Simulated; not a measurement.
Consider the ligand exchange at the Si–N bond: `BN([SiH3])[SiH2]C` + `NCF` → `C[SiH2]NCF` + `BN[SiH3]`.

Gas-phase electronic energies from the program, PBE0-D4/def2-TZVP geometries. CCSD(T)/CBS is the MP2 limit (def2-TZVPP, def2-QZVPP) plus CCSD(T) − MP2 in def2-TZVPP, frozen cores. DFT in def2-TZVPP. B3LYP here is the variant with VWN-RPA as its local correlation; programs differ in this. One conformer a species, not always the lowest.

```tsv
level	ΔE (kcal/mol)	difference from CCSD(T)/CBS
PBE-D4	0.6	-0.3
r2SCAN-D4	0.4	-0.5
PBE0-D4	0.8	-0.1
B3LYP-D4	0.4	-0.5
ωB97X-V	0.3	-0.6
ωB97M-V	0.5	-0.4
B2PLYP	-0.2	-1.1
PBE	-0.4	-1.3
r2SCAN	0.2	-0.7
PBE0	-0.1	-1.0
B3LYP	-1.1	-2.0
HF/def2-TZVPP	-0.5	-1.4
MP2/def2-TZVPP	1.1	0.2
SCS-MP2/def2-TZVPP	0.7	-0.2
CCSD/def2-TZVPP	0.6	-0.3
CCSD(T)/def2-TZVPP	0.9	0.0
HF/def2-QZVPP	-0.4	-1.3
MP2/def2-QZVPP	1.2	0.3
SCS-MP2/def2-QZVPP	0.8	-0.1
HF/CBS(def2)	-0.4	-1.3
MP2/CBS(def2)	1.2	0.3
CCSD/CBS(def2)	0.6	-0.3
CCSD(T)/CBS	0.9	0
```

Largest T1 diagnostic among the species: 0.012.

In def2-TZVPP, CCSD(T) changes the Hartree–Fock value by +1.3 kcal/mol (the triples alone add +0.3 kcal/mol) and MP2 changes it by +1.6 kcal/mol. The D4 term adds +1.5 kcal/mol with B3LYP and +0.9 kcal/mol with PBE0; it sums over pairs of atoms, weighted by their polarisabilities, and B3LYP, whose exchange is more repulsive, gets the larger term.

CCSD(T)/CBS has its own doubt, a few kJ/mol and more with outer-core shells, so smaller differences from it don't rank the levels.

Wall-clock times of runs on species here (7 to 15 atoms): PBE0-D4/def2-TZVPP single point (4 runs), 1 to 3.6 s each on 2 to 4 threads, plus one NVIDIA H100 GPU for one of the runs; PBE0-D4/def2-TZVP vibrational analysis (3 runs), 32 to 90 s each on 2 to 4 threads, plus one NVIDIA H100 GPU for one of the runs. They ran on various AMD EPYC and Arm Neoverse processors. The hosts and some GPUs were shared with other jobs. The program was a development build.
